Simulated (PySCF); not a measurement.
`BrCBr`: ΔSCF against reference XPS values

What was measured (core binding energies): C 1s of C2 293.10 eV [1]; C 1s of C2 293.10 eV [2]. Sources and the comparison follow the method.

Species: CH2Br2.
Atom-mapped SMILES: `[Br:1][CH2:2][Br:3]`

Method: PySCF, delta-SCF UKS SCAN, pcX-2 on the ionised atom, pcseg-1 elsewhere, spin-free X2C. Vertical ΔSCF values, vacuum level as zero.

```csv
atom,environment,level,this calculation (eV),reference (eV),difference (eV),source
C2,sp3 C–Br carbon,C 1s,293.29,293.10,+0.19,[1]
C2,sp3 C–Br carbon,C 1s,293.29,293.10,+0.19,[2]
```

[1] measured, gas; Wang, Chong, Molecules 2025, 30, 2887 (The role of exchange energy in modeling core-electron binding energies of strongly polar bonds) Note: vertical.
[2] measured, gas; Thomas, Saethre, Boerve, Bozek, Huttula, Kukk, J. Phys. Chem. A 2004, 108, 4983 (carbon 1s photoelectron spectroscopy of halomethanes) Note: vertical.

How well does this level of theory reproduce the measurements here?

The one measured value differs by +0.19 eV, too little evidence for a typical error. The calculation is vertical and has no vibrational structure, and measured positions depend on the energy calibration.

No level of bromine is listed. Isolated species at its PBE0-D3(BJ)/def2-SVP geometry, gas phase.

Run time: the PySCF run behind this (5 atoms in its input) needed 2.6 s of wall time on one thread (processor not recorded).
